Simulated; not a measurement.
Reactions of CH8GeOSi, SMILES `CO[SiH2][GeH3]`.

Program: an electronic-structure code. Geometries: PBE0-D4/def2-TZVP. ΔE: electronic, gas phase. CCSD(T)/CBS is the MP2 limit (def2-TZVPP, def2-QZVPP) plus CCSD(T) − MP2 in def2-TZVPP, frozen cores. This one scheme is used for every species, atoms too. Functionals use def2-TZVPP. Open shells (•) are unrestricted, without spin–orbit coupling. Spin–orbit coupling would lower the free atoms: a little for C, O, Si; clearly for Ge. Bonds to Ge are less sure, by a few kJ/mol each and by 10 to 20 or more in all where they break to atoms, as the def2 sets lack core-valence functions. Scalar relativity is left out up to krypton. One conformer a species, not always the lowest.

```
                                                                      reaction  CCSD(T)/CBS(def2) (eV)
                   `CO[SiH2][GeH3]` + `S[SiH2]Cl` → `CO[SiH2]S[SiH2]Cl` + GeH₄                   -0.66
                                      `CO[SiH2][GeH3]` → `CO[SiH3]` + `[GeH2]`                    1.89
                                 `CO[SiH2][GeH3]` → C• + Ge• + 8 H• + O• + Si•                       ?
                            `CO[SiH2][GeH3]` + H₂S → `[SH][GeH3]` + `CO[SiH3]`                   -0.30
   `CO[SiH2][GeH3]` + `O[Si](F)(Cl)Cl` → `F[Si](Cl)(Cl)[O][GeH3]` + `CO[SiH3]`                   -0.34
                         `CO[SiH2][GeH3]` + `NBS` → `NB[S][GeH3]` + `CO[SiH3]`                       ?
`CO[SiH2][GeH3]` + `C[O][GeH2][SH]` → `C[O][GeH]([CH3])[SH]` + `O[SiH2][GeH3]`                   -1.01
                                    `CO[SiH2][GeH3]` → `C[O][GeH3]` + `[SiH2]`                    3.26
```

Task: Fill in the missing values. (An estimate is asked.)

Result: Computed: `CO[SiH2][GeH3]` → C• + Ge• + 8 H• + O• + Si•: +40.45 eV; `CO[SiH2][GeH3]` + `NBS` → `NB[S][GeH3]` + `CO[SiH3]`: -0.34 eV.

Largest T1 diagnostic: 0.014, for `[SiH2]`.

Wall times of runs on species here (3 to 13 atoms): PBE0-D4/def2-TZVPP single point (17 runs), 0.25 to 7 s each on 2 to 4 threads, plus one NVIDIA H100 GPU for 3 of the runs; PBE0-D4/def2-TZVP vibrational analysis (14 runs), 0.9 s to 3.3 min each on 2 to 4 threads, plus one NVIDIA H100 GPU for one of the runs. They ran on various AMD EPYC, Arm Neoverse and Intel Xeon processors (where recorded). Some hosts and some GPUs were shared, so the times are rough. The program was a development build.
